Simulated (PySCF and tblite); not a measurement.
Values are calculated unless marked as measured or tabulated.
C5H7F3O2, numbered as in [F:1][C:2]([F:3])([F:4])[CH:5]1[CH2:6][O:7][CH2:8][O:9][CH2:10]1.

Free energies: PBE0-D3(BJ)/pcSseg-1 (IEF-PCM, methanol) on GFN2-xTB structures plus GFN2-xTB thermal terms, symmetry and mirror images included. Conformers within 2.5 kcal/mol (GFN2-xTB free energy) were kept, 2 at most. Run with PySCF (density fitting) and tblite.

The 6-ring runs over atoms 5–6–7–8–9–10.

```csv
conformer,shape,symmetry,E(GFN2) kcal/mol
1,6-ring chair (C2 axial),Cs,1.92
2,6-ring chair (all substituents equatorial),Cs,0.00
```

(1) Which of these conformers is the most populated at 298.15 K, and with what share?

(2) Give the DFT energies and free energies relative to the lowest, and all weights.

(3) How does its share change from 250 K to 350 K?

Results:

(1) Conformer 1, about 69 %. The lead over the next is within the error of the method.

(2) 
```
conformer                                       shape  E(DFT) kcal/mol  G(298.15 K) kcal/mol  weight %
        1                     6-ring chair (C2 axial)             0.00                  0.00      68.8
        2  6-ring chair (all substituents equatorial)             0.57                  0.47      31.2
```

(3) From 73 % to 65 %; the mixing entropy goes from 1.16 to 1.28 cal/(mol K).


Conformer gaps in pcSseg-1 on xTB geometries can be 2 kcal/mol off for S=O, P=O and other polar bonds.

The calculation behind this (17 atoms in its input) took 3.7 min of wall time on one thread of Intel Xeon 6975P-C. The host was shared with other jobs.
